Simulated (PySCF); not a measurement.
Correlation energy of Md(89+) (mendelevium, charge +89)

Starting occupation: [Ne] 3s2. All numbers are calculated (PySCF 2.14, X2C-1e with screened-nucleus spin-orbit coupling, Gaussian nucleus, in an uncontracted even-tempered set (16 s from 14 bohr⁻², ratio 2.6; 15 p from 19 bohr⁻², ratio 2.6; 6 d from 19 bohr⁻², ratio 2.8; 4 f from 250 bohr⁻², ratio 2.8)). Frozen: 1s2; 10 electrons correlated; the 48 highest virtual spinors left out.

MP2 pair energies summed by pair of shells (mhartree):

| pair | energy | share (%) |
| --- | --- | --- |
| 3s1/2-3s1/2 | -121.29 | 21.6 |
| 2p1/2-2p3/2 | -113.83 | 20.3 |
| 2p3/2-2p3/2 | -105.47 | 18.8 |
| 2p3/2-3s1/2 | -59.68 | 10.6 |
| 2p3/2-2s1/2 | -49.94 | 8.9 |
| 2p1/2-2s1/2 | -31.89 | 5.7 |
| 2p1/2-2p1/2 | -29.13 | 5.2 |
| 2p1/2-3s1/2 | -22.86 | 4.1 |
| 2s1/2-2s1/2 | -15.11 | 2.7 |
| 2s1/2-3s1/2 | -12.02 | 2.1 |

Total MP2 correlation energy: -561.23 mhartree.

The virtual space was cut to 50 spinors, which keep -467.65 of the -561.23 mhartree of MP2 correlation.

| level | correlation energy (mhartree) |
| --- | --- |
| CCSD | -506.64 |

Diagnostics: T1 = 4.6e-05, largest double amplitude 0.073.

**Question.** Is a single reference adequate?

**Answer.** Mostly. T1 lies below 0.03, but a double amplitude of this size points to a near-degeneracy that CCSD handles and MP2 describes poorly.

The coupled-cluster values are those of the cut space; adding the MP2 remainder, -93.58 mhartree, estimates the full space.

At this charge the one-electron X2C treatment keeps the bare 1/r₁₂, with no two-electron picture change or Breit term. The effect here is smaller than on the frozen 1s shell.
